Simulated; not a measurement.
`C[N]=[Ta]([F])([F])[F]` + `NCBO` → `COBCN` + `[NH]=[Ta]([F])([F])[F]`  (substitution at a C–N bond)

Computed with an electronic-structure code on PBE0-D4/def2-TZVP structures; ΔE is electronic, products minus reactants. CBS: MP2 limit from def2 TZ/QZ plus the TZ coupled-cluster correction, frozen cores. This one scheme is used for every species. def2 core potentials past Kr. For Ta outer-core shells are correlated without core-valence functions, which leaves a few kJ/mol of doubt a bond. Each species was taken in one conformer, which may not be the lowest.

```json
{"species": "`C[N]=[Ta]([F])([F])[F]`", "CCSD/CBS(def2) energy (Eh)": "-450.99459"}
{"species": "`NCBO`", "CCSD/CBS(def2) energy (Eh)": "-196.35215"}
{"species": "`COBCN`", "CCSD/CBS(def2) energy (Eh)": "-235.58035"}
{"species": "`[NH]=[Ta]([F])([F])[F]`", "CCSD/CBS(def2) energy (Eh)": "-411.74680"}
```

Work out ΔE.

ΔE = (-235.58035) + (-411.74680) − (-450.99459) − (-196.35215) = 0.01959 Eh = +51.4 kJ/mol. CCSD(T)/CBS gives +54.6 kJ/mol.

Largest T1 diagnostic among the species: 0.019.

In def2-TZVPP, CCSD(T) changes the Hartree–Fock value by +19.6 kJ/mol (the triples alone add +3.1 kJ/mol) and MP2 changes it by +30.5 kJ/mol.

Wall-clock times of runs on species here: CCSD(T)/def2-TZVPP single point (4 runs), 4.6 s to 9.2 min each. They ran on 2 to 4 threads of AMD EPYC 7R13 or Arm Neoverse V1 (where recorded), plus one NVIDIA H100 GPU for one of the runs. Some shared hosts and GPUs; development build.
